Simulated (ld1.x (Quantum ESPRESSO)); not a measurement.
Configuration tests for hafnium (ultrasoft)

Hf, ultrasoft, made with ld1.x (Quantum ESPRESSO) 7.5 (LDA (PZ), fully relativistic). Core [Kr] 4d10 4f14, reference 5s2 5p6 5d2 6s1.5 6p0 (charge +0.5). Waves: 5s (bound): rcut 1.60, rcutus 1.72 bohr; 6s (bound): rcut 1.60, rcutus 1.72 bohr; 5p (bound): rcut 2.10, rcutus 2.60 bohr; 6p (bound, empty): rcut 2.10, rcutus 2.60 bohr; 5d (bound): rcut 2.50, rcutus 3.30 bohr; 5d channel at 0.25 Ry: rcut 2.50, rcutus 3.30 bohr. Local part: all-electron potential smoothed inside 2.30 bohr (lloc = -1). Core correction: a·sin(br)/r model core inside 1.40 bohr. Augmentation charge: PSQ, inside the norm-conserving radii.

Open shells are filled in proportion to 2j + 1 (rel_dist='average').

Energies are relative to the spin-unpolarised reference configuration 5s2 5p6 5d2 6s1.5 6p0; without spin polarisation the order of configurations can differ from experiment. Not all tests gave a result: test run stopped at test 7 of 7 (negative rho), 1 before it not solved. Left out of the table: 5s2 5p6 5d0 6s0 6p0 (solver errors, printed error -572 eV).

Its overlap operator is not positive definite in a basis up to 400 Ry (lowest eigenvalue p3/2 -0.55, d3/2 -0.27, d5/2 -0.20), so the file is unfit for use: the generalised eigenproblem breaks down once the basis is large enough, and its test numbers describe a broken file.

```tsv
valence configuration	charge	ΔE all-electron (eV)	error AE − PS (meV)
5s2 5p6 5d2 6s2 6p0	0	-3.350	0.0
5s2 5p6 5d2 6s1 6p0	+1	4.850	+0.3
5s2 5p6 5d2 6s0 6p0	+2	19.351	+0.2
5s2 5p6 5d3 6s0 6p0	+1	6.879	-8.1
5s2 5p6 5d2.5 6s1.5 6p0	0	-2.105	+2.1
```

The ghost test of this file was not conclusive.

Timing: the calculation behind this took 3.4 s of wall time on one thread (processor not recorded).
